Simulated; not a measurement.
`C#C[SiH](C)Cl` and `C#C[Si](C)(C)Cl` differ in one atom or group.

PBE0-D4/def2-TZVP geometries, multiplicity 1.

```
                                          property  `C#C[SiH](C)Cl`
                LUMO energy (PBE0/def2-TZVPP) / eV            -0.48
    size of the dipole moment (PBE/def2-TZVPP) / D             1.83
               HOMO–LUMO gap (PBE/def2-TZVPP) / eV             5.71
size of the dipole moment (ωB97M-V/def2-TZVPP) / D             1.88
                 LUMO energy (PBE/def2-TZVPP) / eV            -1.42
                 HOMO energy (PBE/def2-TZVPP) / eV            -7.13
```

Question: What does the change do to each property? (An estimate is asked.)

Answer: the program gave:
| property | `C#C[Si](C)(C)Cl` | shift |
| --- | --- | --- |
| LUMO energy (PBE0/def2-TZVPP) / eV | -0.20 | 0.28 |
| size of the dipole moment (PBE/def2-TZVPP) / D | 1.95 | 0.12 |
| HOMO–LUMO gap (PBE/def2-TZVPP) / eV | 5.81 | 0.10 |
| size of the dipole moment (ωB97M-V/def2-TZVPP) / D | 2.00 | 0.12 |
| LUMO energy (PBE/def2-TZVPP) / eV | -1.15 | 0.27 |
| HOMO energy (PBE/def2-TZVPP) / eV | -6.96 | 0.17 |

With PBE0 the HOMO rises by 0.17 eV and the LUMO rises by 0.28 eV, so the gap widens by about 0.11 eV. PBE moves the HOMO by 0.17 eV and ωB97M-V by 0.16 eV. Dipoles are sizes alone; their direction can turn.

Positive LUMOs are unbound, so they and the gaps depend on the basis.

Wall times of runs on species here (10 to 13 atoms): PBE0-D4/def2-TZVPP single point (2 runs), 2.1 to 2.3 s each on 2 to 4 threads, plus one NVIDIA H100 GPU for one of the runs; PBE0-D4/def2-TZVP vibrational analysis, 96 s on 4 threads. The processor was AMD EPYC 7R13 (where recorded). Some hosts and some GPUs were shared, and the program was a development build.
